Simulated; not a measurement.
Reactions of FH8N3Si2, SMILES `N[SiH2]N[SiH](N)F`.

Calculated with an electronic-structure code (gas phase, PBE0-D4/def2-TZVP geometries, no zero-point term in ΔE). CBS: MP2 limit from def2 TZ/QZ plus the TZ coupled-cluster correction, frozen cores. This one scheme is used for every species. Functionals use def2-TZVPP. def2 core potentials past Kr. For In outer-core shells are correlated without core-valence functions, which leaves a few kJ/mol of doubt a bond. Each species was taken in one conformer, which may not be the lowest. Close contacts that the SMILES don't draw, and that count in the energies: Al···F 2.03 Å in `N[SiH](F)[CH2][AlH2]`; In···N 2.39 Å in `N[SiH2][NH][InH2]`.

```
                                                                                reaction  PBE0-D4 (kcal/mol)  MP2/CBS(def2) (kcal/mol)
`N[SiH2]N[SiH](N)F` + `[AlH2][CH2][InH2]` → `N[SiH](F)[CH2][AlH2]` + `N[SiH2][NH][InH2]`                -2.7                      -4.2
                             `N[SiH2]N[SiH](N)F` + propane → `CC[SiH2]N` + `CN[SiH](N)F`                28.0                      30.4
                     `N[SiH2]N[SiH](N)F` + `N[SiH2]S` → `N[SiH2]S[SiH](N)F` + `N[SiH2]N`                -0.2                       0.4
               `N[SiH2]N[SiH](N)F` + `C=CC(=C)Cl` → `N[Si@H](F)N[Si@@H](N)Cl` + `C=CC=C`               -39.2                     -40.3
```

(1) Give the CCSD(T)/CBS values in the same order. (An estimate is asked.)

Largest T1 diagnostic: 0.013, for `N[SiH2][NH][InH2]`.

## Answers

(1) The program gave: -4.1, 29.4, 1.5, -40.1 kcal/mol.

Wall times of runs on species here (8 to 14 atoms): PBE0-D4/def2-TZVPP single point (13 runs), 1.3 to 8.1 s each on 2 to 4 threads, plus one NVIDIA H100 GPU for 3 of the runs; PBE0-D4/def2-TZVP vibrational analysis (8 runs), 53 s to 4.5 min each on 2 to 4 threads. They ran on various AMD EPYC, Arm Neoverse and Intel Xeon processors (where recorded). Some hosts and some GPUs were shared with other jobs. The program was a development build.
